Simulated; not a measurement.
Geometry (Å), basis def2-TZVPD:
```xyz
2

Al     0.00000     0.00000    -1.32719
Cl     0.00000     0.00000     1.01491
```

Output of a run of the program:

```
WARN dft: RAYON_NUM_THREADS=1 ignored (pool sized by the plan → 1); use --threads N
Functional definition: wB97X
integrals: 0.03 GiB planned
562 factors; their error is unknown
integrals: 0.06 GiB planned
137 factors; integrals over basis functions are off by at most 2.7e-4 eV
mean field: 0.28 GiB planned
mean field evaluation 1: about -19119.7465 eV, gradient 1.9e1 eV
mean field evaluation 2: about -19120.3997 eV, gradient 1.7e1 eV
mean field evaluation 4: about -19120.9804 eV, gradient 3.4e-1 eV
mean field evaluation 8: about -19121.0069 eV, gradient 4.4e-2 eV
mean field evaluation 16: about -19121.0069 eV, gradient 1.8e-5 eV
mean field -19121.00693554 eV, -702.6840441972 hartree, gradient 1.8e-5 eV, S^2 0.000000; 0 other end points of the search recorded, 0 dependent functions left out
reference -19121.00690097 eV, -702.6840429267 hartree; 15, 15 occupied and 74, 74 virtual orbitals, 562 factors
Total energy: -19121.00690097 eV, -702.6840429267 hartree
```

Write an input that produces this run.

This is not unique; one that fits is 
Input:
```yaml
crystal:
  periodic: [false, false, false]
  atoms:
    - {symbol: Al, position_ang: [-0.00000000, -0.00000000, -1.32719352]}
    - {symbol: Cl, position_ang: [0.00000000, 0.00000000, 1.01491269]}
basis:
  gaussian:
    orbitals: def2-TZVPD
hamiltonian:
  xc: {name: wB97X}
```
